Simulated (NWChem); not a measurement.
```json
[
 {"": "A", "SMILES": "F[SiH2]Cl", "formula": "SiH2ClF", "geometry optimised at": "PBE0/def2-SVP"},
 {"": "B", "SMILES": "[I][Cu]", "formula": "CuI", "geometry optimised at": "PBE0/def2-SVP"},
 {"": "C", "SMILES": "I", "formula": "HI", "geometry optimised at": "PBE0/def2-SVP"},
 {"": "D", "SMILES": "ICl", "formula": "ICl", "geometry optimised at": "PBE0/def2-SVP"}
]
```

Q: Rank by lowest singlet excitation energy, lowest first, as NWChem gives it at PBE/def2-SVPD, TDA; def2 core potentials past Kr.

A: B (1.99 eV), D (2.40 eV), C (5.25 eV), A (7.07 eV)
